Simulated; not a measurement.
Neutral nitrogen, configuration [He] 2s2 2p3. Method: scalar-relativistic Kohn-Sham, PBEsol, spin-polarised, spherical densities, finite nucleus; open shells are filled with parallel spins first; Fermi nuclear charge, rms radius 2.5582 fm; computed with a radial shooting solver on a logarithmic mesh with Libxc functionals.

Unscreened Slater integrals over Kohn-Sham orbitals (eV). They are taken over the spin-up orbitals.

| integral | value |
|---|---|
| F0(2p,2p) | 17.695 |
| F2(2p,2p) | 7.8630 |
| F0(2p,2s) | 18.252 |
| G1(2p,2s) | 11.097 |
| F0(2p,1s) | 25.796 |
| G1(2p,1s) | 2.5276 |
| F0(2s,2s) | 18.943 |
| F0(2s,1s) | 26.975 |
| G0(2s,1s) | 1.9338 |
| F0(1s,1s) | 111.28 |

Derived for the open shells (J is the average intra-shell exchange parameter used in DFT+U). 2p: J = F2/5 = 1.573 eV.

Cost: the calculation behind this took 0.1 s of wall time on one thread (processor not recorded).
